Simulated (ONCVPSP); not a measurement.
## Pseudopotential generation for polonium (Po): ONCV, PBEsol, fully relativistic.

Po (Z = 84), optimised norm-conserving Vanderbilt (ONCV), made with ONCVPSP 4.0.1 (PBEsol, fully relativistic). Core [Xe] 4f14, reference 5d10 6s2 6p4. Waves: 6s: rc 1.90 bohr, ncon 3, nbas 7, qcut 2.8 1/bohr, 1 projector; 6p: rc 2.30 bohr, ncon 4, nbas 7, qcut 4.3 1/bohr, 3 projectors, debl 3.5 Ha; 5d: rc 1.45 bohr, ncon 3, nbas 8, qcut 12 1/bohr, 2 projectors, debl 3.1 Ha. Local part: polynomial inside 1.15 bohr (lpopt 5, dvloc0 4 Ha). Core correction: none.

Open shells are filled in proportion to 2j + 1.

All-electron outer shells of the reference configuration (PBEsol, scalar-relativistic, ld1.x):

```csv
shell,level (eV),outermost node (bohr),outermost maximum (bohr)
5s,-171.91,0.43,0.76
5p,-106.14,0.47,0.83
5d,-33.20,0.50,0.99
6s,-16.97,0.96,1.79
6p,-5.65,1.11,2.30
```

Question: Does the generator finish with these settings?

Answer: Yes, a potential is produced and its reference levels are reproduced.

Question: Estimate the cutoffs (Ha) at which the residual kinetic energy of the hardest occupied pseudo-wave falls to 1 and 0.1 mHa per electron.

Answer: 34 Ha and 57 Ha.

Question: What does a ghost test show?

Answer: Ghosts flagged at negative energy: s at -178.4 eV; GHOST(+) flagged for p3/2 at 111.3 eV, p1/2 at 149.2 eV. A true bound ghost makes a file unfit for plane-wave use.

Question: Which valence shell sets the plane-wave cutoff?

Answer: 6s: 34 Ha for 1 mHa per electron, against 29 Ha for 5d.

Question: Tests: 5d10 6s2 6p3; 5d10 6s2 6p2; 5d10 6s2 6p1; 5d10 6s2 6p0. Which has the largest error in its energy relative to the reference configuration, and how large is it?

Answer: 5d10 6s2 6p0, with +21 meV (all-electron minus pseudo) on +87.39 eV.

Cost: the ONCVPSP run behind this took 8.7 s (wall time) on one thread (processor not recorded).
